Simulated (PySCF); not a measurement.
Input for PySCF:
```python
from pyscf import gto, scf, dft

mol = gto.M(
    atom='''
B    -0.12943772   -0.26119606   -0.30817069
Ge   -0.03866856   -1.38444880    1.34215173
H    -0.37190729   -2.81882107    1.14397327
H     1.37049097   -1.48736192    2.01434335
H    -0.95340604   -1.03094404    2.51080132
Ge    0.37761785    1.72829113   -0.27981844
H     1.52358706    2.16936209   -1.18463596
H    -0.80972293    2.69047369   -0.80218203
H     0.73792950    2.32875373    1.02287803
O    -0.47558987   -0.92765046   -1.38851444
C    -0.65339321   -0.48697282   -2.65483899
H    -0.06658097   -0.95789670   -3.31759223
H    -1.74817218   -0.66027956   -2.94562260
H    -0.50022175    0.63790721   -2.74833539
''',
    basis='sto-3g',
    verbose=4,
)

mf = dft.RKS(mol)
mf.xc = 'pbe0'
mf.kernel()
g = mf.nuc_grad_method()
grad = g.kernel()
```

What Mulliken (on the basis functions themselves) charges in atom order does PBE0/STO-3G, gradient run with PySCF give?

B1 0.10, Ge2 0.22, H3 -0.09, H4 -0.08, H5 -0.08, Ge6 0.20, H7 -0.08, H8 -0.08, H9 -0.08, O10 -0.22, C11 -0.12, H12 0.12, H13 0.09, H14 0.09

Predict the HOMO-LUMO gap from PBE0/STO-3G, gradient.

7.14 eV

What number of basis functions does PBE0/STO-3G, gradient give?

60

Give the HOMO energy at the level PBE0/STO-3G, gradient.

-4.72 eV

Roughly what does it cost on one core?

around 11 core-seconds (rough).
